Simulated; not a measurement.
**Nudged elastic band run: C2H5InO**

input.yaml

```yaml
crystal:
  periodic: [false, false, false]
  atoms:
    - { symbol: C, position_ang: [0.373665, 1.225545, -0.855884] }
    - { symbol: C, position_ang: [0.51837, -0.055449, -0.088652] }
    - { symbol: O, position_ang: [1.58049, -0.641599, 0.026] }
    - { symbol: In, position_ang: [-0.914765, -1.311818, 1.038295] }
    - { symbol: H, position_ang: [1.337386, 1.544284, -1.284498] }
    - { symbol: H, position_ang: [-0.375132, 1.086325, -1.653523] }
    - { symbol: H, position_ang: [-0.026033, 2.004875, -0.185677] }
    - { symbol: H, position_ang: [-1.544437, -2.715097, 0.24353] }
    - { symbol: H, position_ang: [-0.949544, -1.137067, 2.76042] }
basis:
  gaussian: { orbitals: def2-SVP }
hamiltonian:
  xc: r2scan
  dispersion: d4
neb:
  order_check: false
  images: 5
  f_tol: 0.03
  max_iterations: 60
  final_atoms:
    - { symbol: C, position_ang: [0.41233683, 1.33199858, -0.1449795] }
    - { symbol: C, position_ang: [0.18627603, 0.02567895, -0.39910275] }
    - { symbol: O, position_ang: [0.53993116, -0.5855634, -1.56148825] }
    - { symbol: In, position_ang: [-0.79316479, -1.23981502, 1.06130559] }
    - { symbol: H, position_ang: [0.90400489, 1.99264489, -0.87620528] }
    - { symbol: H, position_ang: [0.96602936, 0.06636522, -2.144118] }
    - { symbol: H, position_ang: [0.11017176, 1.77699833, 0.8056648] }
    - { symbol: H, position_ang: [-1.10137733, -2.9012638, 0.71051896] }
    - { symbol: H, position_ang: [-1.2242079, -0.46704475, 2.54841543] }
  initial_path:
    images:
      - { positions_ang: [[0.373665, 1.225545, -0.855884], [0.51837, -0.055449, -0.088652], [1.58049, -0.641599, 0.026], [-0.914765, -1.311818, 1.038295], [1.337386, 1.544284, -1.284498], [-0.375132, 1.086325, -1.653523], [-0.026033, 2.004875, -0.185677], [-1.544437, -2.715097, 0.24353], [-0.949544, -1.137067, 2.76042]] }
      - { positions_ang: [[0.36564985, 1.26885875, -0.70908473], [0.50693688, -0.08040473, -0.2352941], [1.45099452, -0.66458827, -0.41648362], [-0.88513551, -1.30158515, 1.01482405], [1.25859446, 1.65838518, -1.18945945], [-0.25165443, 0.94275986, -1.61524153], [0.11809474, 1.88155613, 0.08960086], [-1.34103628, -2.82778305, 0.49646961], [-1.22244423, -0.87719971, 2.56467992]] }
      - { positions_ang: [[0.3576347, 1.31217251, -0.56228546], [0.49550376, -0.10536047, -0.38193621], [1.32149905, -0.68757755, -0.85896724], [-0.85550602, -1.2913523, 0.99135311], [1.17980291, 1.77248636, -1.09442091], [-0.12817686, 0.79919472, -1.57696005], [0.26222247, 1.75823725, 0.36487871], [-1.13763556, -2.94046911, 0.74940922], [-1.49534446, -0.61733242, 2.36893984]] }
      - { positions_ang: [[0.34961955, 1.35548626, -0.4154862], [0.48407064, -0.1303162, -0.52857831], [1.19200357, -0.71056682, -1.30145087], [-0.82587653, -1.28111945, 0.96788216], [1.10101137, 1.88658754, -0.99938236], [-0.00469929, 0.65562958, -1.53867858], [0.40635021, 1.63491838, 0.64015657], [-0.93423484, -3.05315516, 1.00234883], [-1.76824469, -0.35746513, 2.17319976]] }
      - { positions_ang: [[0.37052531, 1.34765703, -0.3253173], [0.38480577, -0.07831782, -0.48541979], [0.9746461, -0.66889901, -1.38812999], [-0.81497262, -1.26735131, 0.99902331], [1.03534254, 1.92193999, -0.95832334], [0.31887693, 0.45920813, -1.74049172], [0.30762406, 1.68227836, 0.69532598], [-0.989949, -3.00252471, 0.90507221], [-1.58689909, -0.39399167, 2.29827165]] }
      - { positions_ang: [[0.39143107, 1.3398278, -0.2351484], [0.2855409, -0.02631943, -0.44226127], [0.75728863, -0.6272312, -1.47480912], [-0.8040687, -1.25358317, 1.03016445], [0.96967371, 1.95729244, -0.91726431], [0.64245314, 0.26278668, -1.94230486], [0.20889791, 1.72963835, 0.75049539], [-1.04566317, -2.95189425, 0.80779559], [-1.4055535, -0.43051821, 2.42334354]] }
      - { positions_ang: [[0.41233683, 1.33199858, -0.1449795], [0.18627603, 0.02567895, -0.39910275], [0.53993116, -0.5855634, -1.56148825], [-0.79316479, -1.23981502, 1.06130559], [0.90400489, 1.99264489, -0.87620528], [0.96602936, 0.06636522, -2.144118], [0.11017176, 1.77699833, 0.8056648], [-1.10137733, -2.9012638, 0.71051896], [-1.2242079, -0.46704475, 2.54841543]] }
```

Run as:

```bash
$ dft run input.yaml --threads 2 --pin off --max-ram 3072MiB --backend cpu --events-out ev --progress --plain --runs-dir out
```

Output, in part (warnings, iteration lines):

```
NEB end point (image 0): max|allowed force component| = 3.312e-3 eV/Å (the criterion of neb.relax_end_points is 1.000e-2)
NEB end point (image 6): max|allowed force component| = 1.255e-2 eV/Å (the criterion of neb.relax_end_points is 1.000e-2)
NEB iter   1: max|band force component| = 8.159e0 eV/Å  barrier→ = 4.1452 eV  barrier← = 3.6529 eV  Δτ_max = 0.2000 Å  (201 SCF iters)
NEB iter   2: max|band force component| = 2.836e0 eV/Å  barrier→ = 3.3311 eV  barrier← = 2.8387 eV  Δτ_max = 0.2000 Å  (184 SCF iters)
NEB iter   3: max|band force component| = 2.723e0 eV/Å  barrier→ = 2.7605 eV  barrier← = 2.2682 eV  Δτ_max = 0.2000 Å  (170 SCF iters)
NEB iter   4: max|band force component| = 1.337e0 eV/Å  barrier→ = 2.5888 eV  barrier← = 2.0965 eV  Δτ_max = 0.2000 Å  (161 SCF iters)
NEB iter   5: max|band force component| = 3.565e0 eV/Å  barrier→ = 2.2359 eV  barrier← = 1.7435 eV  Δτ_max = 0.0999 Å  (162 SCF iters)
NEB iter   6: max|band force component| = 9.598e-1 eV/Å  barrier→ = 1.8699 eV  barrier← = 1.3776 eV  Δτ_max = 0.1976 Å  (151 SCF iters)
NEB iter   7: max|band force component| = 8.734e-1 eV/Å  barrier→ = 1.7091 eV  barrier← = 1.2168 eV  Δτ_max = 0.2000 Å  (147 SCF iters)
NEB iter   8: max|band force component| = 7.305e-1 eV/Å  barrier→ = 1.7319 eV  barrier← = 1.2396 eV  Δτ_max = 0.1987 Å  (148 SCF iters)
NEB iter   9: max|band force component| = 7.006e-1 eV/Å  barrier→ = 1.8149 eV  barrier← = 1.3226 eV  Δτ_max = 0.2000 Å  (148 SCF iters)
NEB iter  10: max|band force component| = 6.733e-1 eV/Å  barrier→ = 1.9990 eV  barrier← = 1.5067 eV  Δτ_max = 0.2000 Å  (147 SCF iters)
NEB iter  11: max|band force component| = 8.135e-1 eV/Å  barrier→ = 1.9530 eV  barrier← = 1.4607 eV  Δτ_max = 0.2000 Å  (155 SCF iters)
NEB iter  12: max|band force component| = 1.335e0 eV/Å  barrier→ = 2.2009 eV  barrier← = 1.7086 eV  Δτ_max = 0.1995 Å  (155 SCF iters)
NEB iter  13: max|band force component| = 1.124e0 eV/Å  barrier→ = 2.5754 eV  barrier← = 2.0831 eV  Δτ_max = 0.1989 Å  (151 SCF iters)
NEB iter  14: max|band force component| = 8.761e-1 eV/Å  barrier→ = 3.2820 eV  barrier← = 2.7897 eV  Δτ_max = 0.0998 Å  (161 SCF iters)
NEB iter  15: max|band force component| = 1.065e0 eV/Å  barrier→ = 3.5119 eV  barrier← = 3.0196 eV  Δτ_max = 0.0505 Å  (149 SCF iters)
NEB iter  16: max|band force component| = 1.004e0 eV/Å  barrier→ = 3.4848 eV  barrier← = 2.9924 eV  Δτ_max = 0.0499 Å  (154 SCF iters)
NEB iter  17: max|band force component| = 1.120e0 eV/Å  barrier→ = 3.3907 eV  barrier← = 2.8983 eV  Δτ_max = 0.0504 Å  (153 SCF iters)
NEB iter  18: max|band force component| = 1.167e0 eV/Å  barrier→ = 3.2920 eV  barrier← = 2.7997 eV  Δτ_max = 0.0994 Å  (154 SCF iters)
NEB iter  19: max|band force component| = 1.372e0 eV/Å  barrier→ = 3.0498 eV  barrier← = 2.5575 eV  Δτ_max = 0.1005 Å  (154 SCF iters)
NEB iter  20: max|band force component| = 1.742e0 eV/Å  barrier→ = 2.7732 eV  barrier← = 2.2809 eV  Δτ_max = 0.0996 Å  (154 SCF iters)
NEB iter  21: max|band force component| = 1.792e0 eV/Å  barrier→ = 2.3667 eV  barrier← = 1.8744 eV  Δτ_max = 0.0997 Å  (154 SCF iters)
NEB iter  22: max|band force component| = 1.856e0 eV/Å  barrier→ = 1.9112 eV  barrier← = 1.4189 eV  Δτ_max = 0.0996 Å  (153 SCF iters)
NEB iter  23: max|band force component| = 1.816e0 eV/Å  barrier→ = 1.5152 eV  barrier← = 1.0228 eV  Δτ_max = 0.0996 Å  (151 SCF iters)
NEB iter  24: max|band force component| = 2.270e0 eV/Å  barrier→ = 1.1441 eV  barrier← = 0.6518 eV  Δτ_max = 0.0499 Å  (153 SCF iters)
NEB iter  25: max|band force component| = 1.780e0 eV/Å  barrier→ = 0.9376 eV  barrier← = 0.4452 eV  Δτ_max = 0.0498 Å  (156 SCF iters)
NEB iter  26: max|band force component| = 1.617e0 eV/Å  barrier→ = 0.7108 eV  barrier← = 0.2184 eV  Δτ_max = 0.0999 Å  (152 SCF iters)
NEB iter  27: max|band force component| = 1.783e0 eV/Å  barrier→ = 0.6034 eV  barrier← = 0.1111 eV  Δτ_max = 0.1994 Å  (151 SCF iters)
NEB iter  28: max|band force component| = 1.440e0 eV/Å  barrier→ = 0.6107 eV  barrier← = 0.1184 eV  Δτ_max = 0.2000 Å  (161 SCF iters)
NEB iter  29: max|band force component| = 9.956e-1 eV/Å  barrier→ = 0.6147 eV  barrier← = 0.1224 eV  Δτ_max = 0.1964 Å  (156 SCF iters)
NEB iter  30: max|band force component| = 5.049e-1 eV/Å  barrier→ = 0.6163 eV  barrier← = 0.1240 eV  Δτ_max = 0.1983 Å  (156 SCF iters)
NEB iter  31: max|band force component| = 4.029e-1 eV/Å  barrier→ = 0.6139 eV  barrier← = 0.1216 eV  CI = image 5  Δτ_max = 0.1967 Å  (151 SCF iters)
NEB iter  32: max|band force component| = 3.311e-1 eV/Å  barrier→ = 0.6126 eV  barrier← = 0.1203 eV  CI = image 5  Δτ_max = 0.1967 Å  (158 SCF iters)
NEB iter  33: max|band force component| = 3.180e-1 eV/Å  barrier→ = 0.6122 eV  barrier← = 0.1199 eV  CI = image 5  Δτ_max = 0.1242 Å  (159 SCF iters)
NEB iter  34: max|band force component| = 3.223e-1 eV/Å  barrier→ = 0.6132 eV  barrier← = 0.1209 eV  CI = image 5  Δτ_max = 0.0625 Å  (153 SCF iters)
NEB iter  35: max|band force component| = 2.510e-1 eV/Å  barrier→ = 0.6146 eV  barrier← = 0.1223 eV  CI = image 5  Δτ_max = 0.0624 Å  (152 SCF iters)
NEB iter  36: max|band force component| = 1.601e-1 eV/Å  barrier→ = 0.6146 eV  barrier← = 0.1223 eV  CI = image 5  Δτ_max = 0.0624 Å  (151 SCF iters)
NEB iter  37: max|band force component| = 1.359e-1 eV/Å  barrier→ = 0.6140 eV  barrier← = 0.1216 eV  CI = image 5  Δτ_max = 0.0625 Å  (151 SCF iters)
NEB iter  38: max|band force component| = 1.731e-1 eV/Å  barrier→ = 0.6124 eV  barrier← = 0.1201 eV  CI = image 5  Δτ_max = 0.0625 Å  (152 SCF iters)
NEB iter  39: max|band force component| = 2.055e-1 eV/Å  barrier→ = 0.6101 eV  barrier← = 0.1178 eV  CI = image 5  Δτ_max = 0.0625 Å  (152 SCF iters)
NEB iter  40: max|band force component| = 2.370e-1 eV/Å  barrier→ = 0.6074 eV  barrier← = 0.1151 eV  CI = image 5  Δτ_max = 0.0625 Å  (152 SCF iters)
NEB iter  41: max|band force component| = 2.683e-1 eV/Å  barrier→ = 0.6043 eV  barrier← = 0.1120 eV  CI = image 5  Δτ_max = 0.0625 Å  (152 SCF iters)
NEB iter  42: max|band force component| = 3.003e-1 eV/Å  barrier→ = 0.6010 eV  barrier← = 0.1087 eV  CI = image 5  Δτ_max = 0.1248 Å  (152 SCF iters)
NEB iter  43: max|band force component| = 3.745e-1 eV/Å  barrier→ = 0.5961 eV  barrier← = 0.1037 eV  CI = image 5  Δτ_max = 0.1991 Å  (150 SCF iters)
NEB iter  44: max|band force component| = 5.206e-1 eV/Å  barrier→ = 0.5927 eV  barrier← = 0.1003 eV  CI = image 5  Δτ_max = 0.2000 Å  (149 SCF iters)
NEB iter  45: max|band force component| = 6.609e-1 eV/Å  barrier→ = 0.5777 eV  barrier← = 0.0854 eV  CI = image 5  Δτ_max = 0.0999 Å  (158 SCF iters)
NEB iter  46: max|band force component| = 7.171e-1 eV/Å  barrier→ = 0.5694 eV  barrier← = 0.0770 eV  CI = image 5  Δτ_max = 0.1993 Å  (151 SCF iters)
NEB iter  47: max|band force component| = 8.134e-1 eV/Å  barrier→ = 0.5548 eV  barrier← = 0.0625 eV  CI = image 5  Δτ_max = 0.1996 Å  (162 SCF iters)
NEB iter  48: max|band force component| = 8.710e-1 eV/Å  barrier→ = 0.5427 eV  barrier← = 0.0504 eV  CI = image 5  Δτ_max = 0.1998 Å  (162 SCF iters)
NEB iter  49: max|band force component| = 8.188e-1 eV/Å  barrier→ = 0.5304 eV  barrier← = 0.0381 eV  CI = image 5  Δτ_max = 0.1312 Å  (157 SCF iters)
NEB iter  50: max|band force component| = 6.491e-1 eV/Å  barrier→ = 0.5240 eV  barrier← = 0.0317 eV  CI = image 5  Δτ_max = 0.0885 Å  (153 SCF iters)
NEB iter  51: max|band force component| = 4.604e-1 eV/Å  barrier→ = 0.5200 eV  barrier← = 0.0277 eV  CI = image 5  Δτ_max = 0.1997 Å  (151 SCF iters)
NEB iter  52: max|band force component| = 1.055e0 eV/Å  barrier→ = 0.5110 eV  barrier← = 0.0187 eV  CI = image 5  Δτ_max = 0.1033 Å  (156 SCF iters)
NEB iter  53: max|band force component| = 3.970e-1 eV/Å  barrier→ = 0.5152 eV  barrier← = 0.0229 eV  CI = image 5  Δτ_max = 0.1947 Å  (157 SCF iters)
NEB iter  54: max|band force component| = 1.076e0 eV/Å  barrier→ = 0.5858 eV  barrier← = 0.0935 eV  CI = image 5  Δτ_max = 0.0986 Å  (153 SCF iters)
NEB iter  55: max|band force component| = 1.106e0 eV/Å  barrier→ = 0.6249 eV  barrier← = 0.1326 eV  CI = image 5  Δτ_max = 0.1976 Å  (152 SCF iters)
NEB iter  56: max|band force component| = 1.457e0 eV/Å  barrier→ = 0.7409 eV  barrier← = 0.2486 eV  CI = image 5  Δτ_max = 0.1999 Å  (158 SCF iters)
NEB iter  57: max|band force component| = 1.659e0 eV/Å  barrier→ = 0.8731 eV  barrier← = 0.3808 eV  CI = image 5  Δτ_max = 0.2000 Å  (151 SCF iters)
NEB iter  58: max|band force component| = 1.859e0 eV/Å  barrier→ = 1.0111 eV  barrier← = 0.5188 eV  CI = image 5  Δτ_max = 0.1999 Å  (151 SCF iters)
NEB iter  59: max|band force component| = 1.947e0 eV/Å  barrier→ = 1.1552 eV  barrier← = 0.6629 eV  CI = image 5  Δτ_max = 0.2000 Å  (151 SCF iters)
NEB iter  60: max|band force component| = 1.962e0 eV/Å  barrier→ = 1.2988 eV  barrier← = 0.8065 eV  CI = image 5  Δτ_max = 0.1984 Å  (148 SCF iters)
Error: NEB band did not converge after 60 iterations: max|band force component| = 1.96e0 eV/Å (threshold 3.0e-2); raise `neb.max_iterations` in a new run, which can start from the last band evaluated (`neb.initial_path`, with `crystal.atoms` and `neb.final_atoms` set to its first and last images), …
```

It did not converge within its limit. The band didn't meet its force threshold, so its energies are provisional: the largest band force was still 1.96 eV/Å, and over the last iterations the top moved between 1.01 and 1.30 eV. Neighbouring images lie up to 2.9 Å apart, so the band is torn or far too coarse. The orbitals stay closed-shell, which can raise the energy where a bond breaks towards radicals; this wasn't checked here.

Final band (atoms are numbered from 1 in the order of the input):

| image | path coordinate (Å) | energy (eV) | C1–H6 (Å) | O3–H6 (Å) |
| --- | --- | --- | --- | --- |
| 0 | 0.00 | 0.00 | 1.10 | 3.10 |
| 1 | 2.90 | 0.08 | 1.10 | 3.06 |
| 2 | 5.80 | 0.09 | 1.10 | 3.19 |
| 3 | 8.71 | 0.00 | 1.10 | 3.11 |
| 4 | 11.61 | 0.18 | 1.10 | 2.82 |
| 5 | 14.31 | 1.30 | 1.96 | 1.03 |
| 6 | 15.91 | 0.49 | 2.43 | 0.97 |

The run took 12 min on 2 threads of Arm Neoverse V2, on a shared host, peak memory 0.16 GiB.
